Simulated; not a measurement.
Values are calculated unless marked as measured or tabulated.
Problem. The mean radii <r> (bohr) of the occupied orbitals of an atom or ion are listed with their occupations. Code: a radial shooting solver on a logarithmic mesh with Libxc functionals. Model: Dirac Kohn-Sham, PBE, spin-unpolarised, spherical densities, point nucleus.

| orbital | occ. | <r> |
|---|---|---|
| 1s1/2 | 2 | 0.01431 |
| 2s1/2 | 2 | 0.05939 |
| 2p1/2 | 2 | 0.04831 |
| 2p3/2 | 4 | 0.05813 |
| 3s1/2 | 2 | 0.1544 |
| 3p1/2 | 2 | 0.1453 |
| 3p3/2 | 4 | 0.1630 |
| 3d3/2 | 4 | 0.1408 |
| 3d5/2 | 6 | 0.1461 |
| 4s1/2 | 2 | 0.3357 |
| 4p1/2 | 2 | 0.3344 |
| 4p3/2 | 4 | 0.3691 |
| 4d3/2 | 4 | 0.3661 |
| 4d5/2 | 6 | 0.3765 |
| 4f5/2 | 6 | 0.3649 |
| 4f7/2 | 8 | 0.3698 |
| 5s1/2 | 2 | 0.6665 |
| 5p1/2 | 1 | 0.6848 |
| 5p3/2 | 2 | 0.7391 |

Name the element and its charge. Open shells, if any, are shared by 2j + 1.

Solution. Z = 89, actinium, charge +24: Ac24+ in [Kr] 4d10 4f14 5s2 5p3. The 1s radius gives Z: for a bare nucleus <r> = (2 gamma + 1)/(2Z) with gamma = sqrt(1 - (Z/c)^2), 0.01416 bohr for Z = 89, and screening makes it slightly larger (0.01431 here). The occupations add up to 65, and the charge is Z minus that.

The run behind this took 0.18 s (wall time) on one thread (processor not recorded).
